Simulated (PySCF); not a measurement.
C2H10B4Si

Geometry:
```csv
atom,x (Å),y (Å),z (Å)
C1,-0.383,-1.104,-0.593
B2,-0.671,0.120,0.262
B3,1.473,0.277,-1.543
B4,0.668,1.265,-0.246
B5,1.070,-0.366,0.105
C6,0.703,-1.027,-1.504
H7,-0.808,-2.084,-0.400
Si8,-1.837,0.125,1.834
H9,-2.559,1.401,2.029
H10,-1.166,-0.115,3.125
H11,-2.905,-0.893,1.778
H12,2.504,0.425,-2.079
H13,1.016,2.260,0.266
H14,1.750,-0.935,0.866
H15,1.050,-1.950,-1.957
H16,-0.675,1.241,-0.370
H17,0.769,1.359,-1.575
```

The calculation used GIAO BP86/def2-SVP magnetisability, rotational g tensor and spin-rotation constants, non-relativistic, gas phase (PySCF 2.14.0). Geometry: GFN2-xTB.

(1) What are the magnetisability and the molar susceptibility?

(2) Split it along the inertial axes a, b, c into diamagnetic and paramagnetic parts about the centre of mass, with the quadrupole moment.

(3) And the rotational g tensor?

## Answers

(1) Isotropic -1498 × 10⁻³⁰ J/T², or -90.2 × 10⁻⁶ cm³/mol; principal values -1943, -1284, -1267 × 10⁻³⁰ J/T², anisotropy 667 × 10⁻³⁰ J/T² (root of half the summed squared differences of the principal values). The susceptibility is in cgs units.

(2) 
```csv
axis,χ (10⁻⁶ cm³/mol),diamagnetic (10⁻⁶ cm³/mol),paramagnetic (10⁻⁶ cm³/mol),summed x² of all electrons (Å²),quadrupole Θ (D Å)
a,-77.1,-348.6,271.6,197.5,-6.30
b,-76.7,-948.4,871.7,56.1,+6.21
c,-116.8,-1075.9,959.1,26.1,+0.10
```
Anisotropies 2χaa − χbb − χcc = +39.4 and 2χbb − χaa − χcc = +40.5 × 10⁻⁶ cm³/mol. Θ is traceless in Buckingham's convention.

(3) 
| axis | rotational constant (GHz) | g | nuclear part | electronic part |
| --- | --- | --- | --- | --- |
| a | 5.3692 | -0.0409 | 0.6441 | -0.6850 |
| b | 1.4444 | -0.0162 | 0.5753 | -0.5915 |
| c | 1.2574 | +0.0117 | 0.5782 | -0.5665 |

Asymmetric top; isotopes 11B, 12C, 1H, 28Si; no vibrational averaging.

The PySCF run behind this (17 atoms in its input) needed 31 s of wall time on one thread of Intel Xeon 6975P-C, with a peak memory of 0.47 GiB. The host was shared with other jobs.
